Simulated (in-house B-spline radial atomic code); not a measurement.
## Ionising Ra with different functionals

Computed with an all-electron radial atomic-structure program (B-spline basis): scalar-relativistic (spin-free X2C) Hamiltonian, Fermi nucleus of rms radius 5.7211 fm, spin-polarised at highest spin, spherical fractional occupations for the functionals, the average over the highest-spin determinants for Hartree-Fock. The ionisation energy is the difference of two self-consistent energies, [Rn] 7s2 → [Rn] 7s1, without Breit or QED terms; ε is the level of the shell that loses the electron (its least bound occupied spin orbital). There is no spin-orbit coupling in this Hamiltonian.

| method | rung | ΔSCF (eV) | -ε(7s) (eV) |
| --- | --- | --- | --- |
| Hartree-Fock | Hartree-Fock | 4.33 | 4.50 |
| HF fractional | Hartree-Fock | 4.33 | 4.50 |
| LDA VWN5 | LDA | 5.47 | 3.40 |
| LDA PW92 | LDA | 5.47 | 3.41 |
| LDA exchange-only | LDA | 4.49 | 2.63 |
| PBE | GGA | 5.27 | 3.27 |
| PBEsol | GGA | 5.26 | 3.29 |
| BLYP | GGA | 5.24 | 3.12 |
| RPBE | GGA | 5.22 | 3.21 |
| PW91 | GGA | 5.30 | 3.30 |
| BP86 | GGA | 5.41 | 3.40 |
| AM05 | GGA | 5.19 | 3.22 |
| OLYP | GGA | 5.04 | 2.95 |
| TPSS | meta-GGA | 5.15 | 3.24 |
| SCAN | meta-GGA | 4.98 | 3.34 |
| r2SCAN | meta-GGA | 4.98 | 3.31 |
| revTPSS | meta-GGA | 5.17 | 3.28 |
| PBE0 | global hybrid | 5.18 | 3.75 |
| B3LYP | global hybrid | 5.32 | 3.64 |
| TPSSh | global hybrid | 5.13 | 3.43 |
| M06-2X | global hybrid | 5.46 | 4.06 |
| BHandHLYP | global hybrid | 5.12 | 4.07 |
| r2SCAN0 | global hybrid | 5.02 | 3.78 |
| B97-1 | global hybrid | 5.39 | 3.59 |
| HSE06 | range-separated hybrid | 5.20 | 3.45 |
| wB97X | range-separated hybrid | 5.48 | 5.21 |
| CAM-B3LYP | range-separated hybrid | 5.24 | 4.47 |
| LC-wPBE | range-separated hybrid | 4.99 | 5.19 |

Problem. Among the functionals, which spreads more, the ΔSCF values or the orbital energies?

Solution. The orbital energies: ΔSCF values span about 1.00 eV and the orbital energies 2.58 eV.

Problem. How do they compare with the NIST value?

Solution. NIST lists 5.278 eV (measured, ground level to ground level). Errors run from -0.95 to +0.20 eV; PBE is closest (-0.01 eV), but part of that can be cancellation, since the calculations leave out Breit-QED terms. Hartree-Fock also lacks correlation.

Cost: 28 timed runs behind this took 0.47 to 8 s of wall time each (median 0.79 s), on one thread (processor not recorded).
